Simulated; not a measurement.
C2H8InN⁺, that is InH2(NMe2) with one electron fewer: single points at one geometry.

```yaml
crystal:
  periodic: [false, false, false]
  atoms:
    - {symbol: In, position_ang: [0.957858, 1.830064, -0.107489]}
    - {symbol: H, position_ang: [2.153633, 1.916930, -1.346606]}
    - {symbol: H, position_ang: [0.408171, 2.972603, 1.061018]}
    - {symbol: N, position_ang: [0.002874, 0.017817, -0.005827]}
    - {symbol: C, position_ang: [-1.027630, -0.286288, 0.960329]}
    - {symbol: C, position_ang: [0.305135, -1.092315, -0.879989]}
    - {symbol: H, position_ang: [-1.980844, -0.583016, 0.472414]}
    - {symbol: H, position_ang: [-1.242196, 0.583220, 1.601710]}
    - {symbol: H, position_ang: [-0.741537, -1.128627, 1.626388]}
    - {symbol: H, position_ang: [1.084711, -0.823965, -1.610533]}
    - {symbol: H, position_ang: [0.666647, -1.980732, -0.318709]}
    - {symbol: H, position_ang: [-0.586821, -1.425691, -1.452705]}
basis:
  gaussian: {orbitals: def2-TZVP, initial_orbitals: start.molden}
total_charge: 1
magnetization: {spin_polarized: true, initial_magnetization: 1}
hamiltonian: {xc: r2scan, dispersion: d4}
scf: {omitted_lower_state_checks: [starts]}
output: {orbitals: {seedname: orbitals}}
```

The file start.molden holds the orbitals of an earlier run on this structure, at another level or in another basis.

```sh
$ dft run in.yaml --threads 4 --pin off --events-out ev --progress --plain --max-ram 3916MiB
```

Shortened log:

```
Functional definition: r2SCAN
1255 factors; their error is unknown
mean field evaluation 1: about -8860.9696 eV, gradient 3.7e0 eV
mean field evaluation 2: about -8861.0095 eV, gradient 4.5e-2 eV
mean field evaluation 4: about -8860.9855 eV, gradient 3.5e-4 eV
mean field -8860.98553741 eV, -325.6352123082 hartree, gradient 1.6e-5 eV, S^2 0.757467; 0 other end points of the search recorded, 0 dependent functions left out
reference -8860.98555358 eV, -325.6352129022 hartree; 24, 23 occupied and 167, 168 virtual orbitals, 1255 factors
Total energy: -8861.03343068 eV, -325.6369723533 hartree
Checks for a lower state left out: starts
```

It took 7 s on 4 threads of Arm Neoverse V2 on a shared host.

The first input with `hamiltonian: {xc: pbe0, dispersion: d4}` (abridged; 5 s):

```
Functional definition: PBE0
mean field -8856.76007463 eV, -325.4799294152 hartree, gradient 2.1e-5 eV, S^2 0.755842
Total energy: -8856.92711587 eV, -325.4860680675 hartree
Checks for a lower state left out: starts
```

First input, but with `hamiltonian: {xc: pbe, dispersion: d4}` (abridged; 3.1 s):

```
Functional definition: PBE
mean field -8856.23113163 eV, -325.4604911185 hartree, gradient 2.0e-5 eV, S^2 0.753504
Total energy: -8856.42897371 eV, -325.4677616807 hartree
Checks for a lower state left out: starts
```

Geometry: B3LYP-D4/def2-SVP, that of the neutral singlet.

In the def2 sets In takes a core potential; there is no spin–orbit coupling.
